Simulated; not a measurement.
Program: an electronic-structure code. Geometries: PBE0-D4/def2-TZVP. ΔE: electronic, gas phase. CCSD(T)/CBS adds triple-zeta CCSD(T) − MP2 to the extrapolated MP2 energy (def2 sets, frozen cores). DFT in def2-TZVPP. B3LYP here is the variant with VWN-RPA as its local correlation; programs differ in this. Each species was taken in one conformer, which may not be the lowest.

`CB[SiH](F)F` + `O[SiH](S)Cl` → `CO[SiH](S)Cl` + `B[SiH](F)F`  (substitution at a C–B bond)

`CB[SiH](F)F`:

Cartesian coordinates in Å:
```
C -0.659 0.433 -1.363
B 0.269 0.672 -0.151
Si 0.416 -0.614 1.399
F -0.595 -1.840 1.237
F 1.884 -1.246 1.425
H 0.013 -0.097 -2.065
H -1.503 -0.238 -1.199
H -0.976 1.334 -1.891
H 0.990 1.632 -0.138
H 0.162 -0.035 2.744
```

`O[SiH](S)Cl`:

```xyz
7

O    -0.589    1.566   -0.206
Si    0.258    0.179   -0.301
S    -1.078   -1.448   -0.003
Cl    1.744    0.069    1.112
H    -1.126    1.714    0.576
H     0.908    0.193   -1.621
H    -0.117   -2.273    0.444
```

`CO[SiH](S)Cl`:

```xyz
10

C     0.041    1.472   -0.605
O    -0.294    0.684    0.520
Si    0.286   -0.811    0.793
S    -0.109   -2.155   -0.803
Cl   -0.603   -1.403    2.528
H    -0.174    0.942   -1.538
H     1.100    1.750   -0.592
H    -0.560    2.380   -0.565
H     1.756   -0.829    0.958
H    -1.444   -2.029   -0.696
```

`B[SiH](F)F`:

Cartesian coordinates in Å:
```
B 1.194 -0.170 -0.199
Si -0.767 0.122 0.143
F -1.501 0.716 -1.141
F -1.510 -1.247 0.482
H 1.796 -1.028 0.374
H 1.803 0.552 -0.930
H -1.016 1.056 1.271
```

CCSD(T)/CBS gives +1.16 eV.

(1) Another level gave +1.18 eV. Which?
A. HF/def2-TZVPP
B. r2SCAN/def2-TZVPP
C. B3LYP-D4/def2-TZVPP
D. MP2/def2-TZVPP

Largest T1 diagnostic among the species: 0.012.

Answers

(1) D. MP2/def2-TZVPP 1.18, r2SCAN 1.23, B3LYP-D4 1.13, HF/def2-TZVPP 0.97 eV.

In def2-TZVPP, CCSD(T) changes the Hartree–Fock value by +0.15 eV (the triples alone add +0.01 eV) and MP2 changes it by +0.21 eV.

CCSD(T)/CBS has its own doubt, a few kJ/mol and more with outer-core shells, so smaller differences from it don't rank the levels.

Wall-clock times of runs on species here (7 to 10 atoms): PBE0-D4/def2-TZVPP single point (4 runs), 2 to 6.5 s each on 2 to 4 threads; B3LYP-D4/def2-TZVPP single point (4 runs), 3 to 13 s each on 2 to 4 threads; CCSD(T)/def2-TZVPP single point (4 runs), 15 s to 1.8 min each on 2 to 4 threads, plus one NVIDIA H100 GPU for one of the runs; PBE0-D4/def2-TZVP vibrational analysis (3 runs), 64 s to 2.1 min each on 2 threads, plus one NVIDIA H100 GPU for one of the runs. They ran on AMD EPYC 7R13 or Arm Neoverse V1. The hosts and some GPUs were shared, and the program was a development build.
